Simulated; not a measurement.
Reaction (substitution at a C–Si bond): `C[SiH2]C(=S)S` + ethanol → `CCOC(=S)S` + `C[SiH3]`

Computed with an electronic-structure code on PBE0-D4/def2-TZVP structures; ΔE is electronic, products minus reactants. CBS: MP2 limit from def2 TZ/QZ plus the TZ coupled-cluster correction, frozen cores. This one scheme is used for every species. Functionals use def2-TZVPP. B3LYP here is the variant with VWN-RPA as its local correlation; programs differ in this. Each species was taken in one conformer, which may not be the lowest.

Problem. Is it downhill or uphill in electronic energy at CCSD(T)/CBS, and by how much? (Best estimate.)

Solution. The program gave: Uphill: ΔE = +36.3 kJ/mol.

Problem. What do these levels give: B3LYP-D4, ωB97X-V, ωB97M-V, B2PLYP, PBE, r2SCAN, MP2/def2-TZVPP, SCS-MP2/def2-TZVPP, CCSD/def2-TZVPP, HF/CBS(def2), MP2/CBS(def2), CCSD/CBS(def2)? (An estimate is asked.)

Solution. The calculation gave: B3LYP-D4 27.8, ωB97X-V 21.2, ωB97M-V 27.1, B2PLYP 27.4, PBE 23.3, r2SCAN 21.3, MP2/def2-TZVPP 33.4, SCS-MP2/def2-TZVPP 31.9, CCSD/def2-TZVPP 33.0, HF/CBS(def2) 23.6, MP2/CBS(def2) 37.6, CCSD/CBS(def2) 37.1 kJ/mol.

Largest T1 diagnostic among the species: 0.016.

The D4 term adds +3.3 kJ/mol with B3LYP and +1.7 kJ/mol with PBE0; it sums over pairs of atoms, weighted by their polarisabilities, and B3LYP, whose exchange is more repulsive, gets the larger term. In def2-TZVPP, CCSD(T) changes the Hartree–Fock value by +8.8 kJ/mol (the triples alone add −0.8 kJ/mol) and MP2 changes it by +10.0 kJ/mol.

Wall times of runs on species here (8 to 12 atoms): PBE0-D4/def2-TZVPP single point (4 runs), 0.7 to 4.4 s each on 2 to 4 threads, plus one NVIDIA H100 GPU for one of the runs; PBE0-D4/def2-TZVP vibrational analysis (2 runs), 18 to 63 s each on 2 to 4 threads. They ran on various AMD EPYC and Arm Neoverse processors (where recorded). Some hosts and some GPUs were shared, so the times are rough. The program was a development build.
